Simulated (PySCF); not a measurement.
## Excitation energy of At⁺ by level of theory

At⁺ [Xe] 4f14 5d10 6s2 6p4 (3P) → At⁺ [Xe] 4f14 5d10 6s1 6p5 (3P), as a difference of total energies. Calculation: PySCF 2.14, in x2c-TZVPPall with one added diffuse shell each of s, p, d, f type (12s8p7d4f, 99 functions); the spin-free X2C one-electron Hamiltonian (Gaussian nucleus). Correlated levels: valence: [Xe] 4f14 5d10 frozen; valence and next inner shell: [Kr] 4d10 4f14 frozen. The calculations carry no spin-orbit coupling.

```csv
method,excitation energy (cm⁻¹)
UHF,114900
LDA,108150
PBE,107400
PBE0,109560
r2SCAN,109020
MP2 (valence),107810
SCS-MP2 (valence),106740
MP2 (valence and next inner shell),107290
SCS-MP2 (valence and next inner shell),106160
```

Spin-orbit coupling is strong in these open shells (close to jj coupling). The scalar numbers leave it out and a first-order estimate fails, so it can dominate the gap to the real levels.
